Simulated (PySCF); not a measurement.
HBrZn (SMILES [ZnH][Br]), singlet, geometry from GFN2-xTB (such geometries of metal compounds can be far from the true shape).

PySCF was given this input:
```python
from pyscf import gto, scf, dft, solvent

mol = gto.M(
    atom='''
Zn   -0.00000000   -0.00000000   -1.15550691
H    -0.00000000   -0.00000000   -2.62558154
Br    0.00000000    0.00000000    1.06545111
''',
    basis='cc-pvdz',
    verbose=4,
)

mf = dft.RKS(mol)
mf.xc = 'b3lyp'
mf = mf.PCM()
mf.with_solvent.method = 'IEF-PCM'
mf.with_solvent.eps = 7.4257
mf.with_solvent.vdw_scale = 1.4
mf.kernel()
```

**Question.** What does this run give for the nuclear repulsion energy, HOMO-LUMO gap, HOMO energy?

**Answer.** 
```
Quantity                       Result
------------------------  -----------
nuclear repulsion energy  265.9954 Eh
HOMO-LUMO gap                 7.53 eV
HOMO energy                  -7.86 eV
```

**Question.** Roughly what does it cost on one core?

**Answer.** around 26 core-seconds (rough).
